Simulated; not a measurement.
Task: Coulomb parameter of the 5f shell of the neptunium ion Np+ in the model configuration [Rn] 5f4 6d1 7s1, as a second difference U = [E(n + 0.5) + E(n - 0.5) - 2 E(n)] / (0.5)^2 with all orbitals relaxed. "Bare": the charge of the atom changes with n. "Screened": the 6d shell takes up the change at fixed total charge, which measures U(5f,5f) + U(6d,6d) - 2 U(5f,6d). All-electron calculation, Dirac Kohn-Sham, PBE, spin-unpolarised, spherical densities, finite nucleus; open shells are shared between the two j in proportion to 2j + 1; Fermi nuclear charge, rms radius 5.7436 fm. Program: a radial shooting solver on a logarithmic mesh with Libxc functionals. Estimate both.

Result: U(bare) = 11.045 eV, U(screened by 6d) = 2.152 eV, against the Slater integral F0(5f,5f) = 17.573 eV with frozen orbitals.

Cost: 5 timed runs behind this needed 0.28 to 0.29 s of wall time each (median 0.29 s), on one thread (processor not recorded).
